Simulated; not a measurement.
Input (MP2/def2-TZVP):

Input:
```yaml
crystal:
  periodic: [false, false, false]
  atoms:
    - {symbol: W, position_ang: [0.00265097, 0.00307094, -0.12018062]}
    - {symbol: F, position_ang: [1.78062760, 0.02065699, 0.53444417]}
    - {symbol: F, position_ang: [-1.80242446, -0.04590694, 0.45370758]}
basis:
  gaussian:
    orbitals: def2-TZVP
magnetization: {spin_polarized: true, initial_magnetization: 4}
correlation: {method: mp2, electrons: outside_noble_gas}
relax: {f_tol: 0.003, max_steps: 100}
```

End of the output:

```
relax step   4: F+E_penalty+E_count = -7239.59240090 eV  Δ(F+E_penalty+E_count) = -2.354e-5 eV  max|allowed force component| = 8.126e-3 eV/Å  Δτ_max = 0.0044 Å  (45 SCF iters, accepted)
these checks for a lower state are left out or cut short: starts, cluster_reference, orbital_swaps, neighbouring_geometries, increment
integrals: 0.06 GiB planned
848 factors; integrals over basis functions are off by at most 3.0e-4 eV
mean field: 0.28 GiB planned
mean field -7223.09281228 eV, -265.4437648632 hartree, gradient 1.5e-6 eV, S^2 6.011102; 0 other end points of the search recorded, 0 dependent functions left out
6 core orbitals not correlated
reference -7223.09281228 eV, -265.4437648632 hartree; 12, 8 occupied and 84, 88 virtual orbitals, 848 factors
densities: 0.30 GiB planned
second order -16.49959145 eV of doubles, -0.00000000 eV of singles
the calculation of the forces begins
relax step   5: F+E_penalty+E_count = -7239.59240373 eV  Δ(F+E_penalty+E_count) = -2.826e-6 eV  max|allowed force component| = 1.432e-4 eV/Å  Δτ_max = 0.0004 Å  (47 SCF iters, accepted)
these checks for a lower state are left out or cut short: cluster_reference
integrals: 0.06 GiB planned
848 factors; integrals over basis functions are off by at most 3.0e-4 eV
mean field: 0.28 GiB planned
mean field evaluation 96: about -7223.0928 eV, gradient 1.4e-3 eV
mean field evaluation 128: about -7223.0928 eV, gradient 1.5e-6 eV
mean field -7223.09281228 eV, -265.4437648632 hartree, gradient 1.5e-6 eV, S^2 6.011102; 7 other end points of the search recorded, 0 dependent functions left out
6 core orbitals not correlated
reference -7223.09281228 eV, -265.4437648632 hartree; 12, 8 occupied and 84, 88 virtual orbitals, 848 factors
densities: 0.30 GiB planned
second order -16.49959145 eV of doubles, -0.00000000 eV of singles
the calculation of the forces begins
Total energy: -7239.59240373 eV, -266.0501136650 hartree
Atom 0 at     0.002488     0.002883    -0.112815 Å, force     0.000002     0.000003    -0.000099 eV/Å
Atom 1 at     1.789107     0.020907     0.530951 Å, force     0.000141     0.000001     0.000053 eV/Å
Atom 2 at    -1.810741    -0.045969     0.449835 Å, force    -0.000143    -0.000004     0.000046 eV/Å
Dipole moment:     0.006677     0.007735    -0.302713 e Å
Checks for a lower state left out: cluster_reference
```

The spin state was set by rule; other spins were not relaxed.
